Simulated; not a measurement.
`COB(F)F` + CH₃SH → `CSB(F)F` + CH₃OH at 298.15 K and 1 bar (ligand exchange at a B–O bond).

Computed with an electronic-structure code on PBE0-D4/def2-TZVP structures; ΔE is electronic, products minus reactants. CCSD(T)/CBS adds triple-zeta CCSD(T) − MP2 to the extrapolated MP2 energy (def2 sets, frozen cores). This one scheme is used for every species. One conformer a species, not always the lowest.

```csv
species,CCSD(T)/CBS energy (Eh),H − E (kJ/mol),S (J/(mol·K))
`COB(F)F`,-339.57759,155.9,316.6
CH₃SH,-438.22835,133.0,253.2
`CSB(F)F`,-662.16308,147.1,331.3
CH₃OH,-115.61712,146.3,238.2
```

H − E and S are ideal-gas, rigid-rotor, harmonic terms from PBE0-D4/def2-TZVP, for one conformer and one mirror image of each species. 1 Eh = 2625.50 kJ/mol, R = 8.31446 J/(mol·K).

Problem. By hand: ΔE, ΔH, ΔS and ΔG.

Solution. ΔE = (-662.16308) + (-115.61712) − (-339.57759) − (-438.22835) = 0.02574 Eh = 67.6 kJ/mol. Δ(H − E) = 147.1 + 146.3 − 155.9 − 133.0 = 4.5, so ΔH = 72.1 kJ/mol. ΔS = 331.3 + 238.2 − 316.6 − 253.2 = -0.3 J/(mol·K). ΔG = 72.1 − 298.15 × (-0.3)/1000 = 72.2 kJ/mol.

Problem. By hand: the equilibrium constant, and the temperature at which ΔG would vanish if ΔH and ΔS stayed fixed.

Solution. log₁₀ K = −ΔG/(RT ln 10) = -12.6. ΔH and −TΔS have one sign here, so there is no such temperature. One of them is within its doubt of zero, so this could turn.

The number of gas molecules stays the same, so ΔS is small and ΔH decides. A doubt of 5 kJ/mol in ΔE shifts log₁₀ K by 0.9 here. Other conformers and mirror images would add mixing entropy, several J/(mol·K) or more a flexible species. Modes under 60 cm⁻¹, often nearly free rotors, make the harmonic entropy too high. These are equilibria of isolated gas molecules and say nothing of rates. Largest T1 diagnostic: 0.012 (customary marks: 0.02 for closed shells, 0.045 for open ones).

Wall times of runs on species here (6 to 8 atoms): PBE0-D4/def2-TZVP relaxation (4 runs), 2.7 to 45 s each on 2 to 4 threads, plus one NVIDIA H100 GPU for one of the runs; PBE0-D4/def2-TZVP vibrational analysis (4 runs), 7.5 s to 1.9 min each on 2 to 4 threads, plus one NVIDIA H100 GPU for one of the runs. They ran on AMD EPYC 7R13 or Intel Xeon 6975P-C (where recorded). Some hosts and some GPUs were shared, and the program was a development build.
